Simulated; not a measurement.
One start relaxed at several levels (unnamed code in cc-pVTZ; correlated levels with the program's default frozen cores; the program runs unrestricted): [BH]+, multiplicity 2.

```xyz
2

B      0.3254     0.1053    -0.4862
H     -0.3254    -0.1053     0.4862
```
Charge +1, spin multiplicity 2.

FCI started from a stationary point reached with frozen-core CCSD(T)/cc-pVTZ. Bonds are judged by distance (1.2 times the sum of covalent radii, 1.32 for bridging hydrogen, 1.5 where pieces are held stiffly; atoms across a flat four-ring of two O, N, S or halogen bridges, and doubly bridged s-block atoms, are not joined).

The multiplicity alone is fixed; the levels may sit in different spatial states.

```csv
level,first stationary point,lowering from it (kcal/mol),final structure,point group,B–H bonds (Å),lowest mode (cm⁻¹),"rough cost (core-s, shared machine)"
HF,minimum,0.0,same bonds,C∞v,1.187,2719,2
PBE0,minimum,0.0,same bonds,C∞v,1.208,2533,4
MP2,minimum,0.0,same bonds,C∞v,1.192,2665,4
CCSD(T),minimum,0.0,same bonds,C∞v,1.206,2516,20
FCI,minimum,0.0,same bonds,C∞v,1.207,2509,40 (from a pre-relaxed start)
```

No other multiplicity that converged ends lower.
HF, PBE0: At the end point <S²> = 0.75.
MP2, CCSD(T): At the end point <S²> of the reference = 0.75.
FCI: Full CI is exact only within this basis and frozen core, and gives the lowest state of the symmetry of its starting determinant.
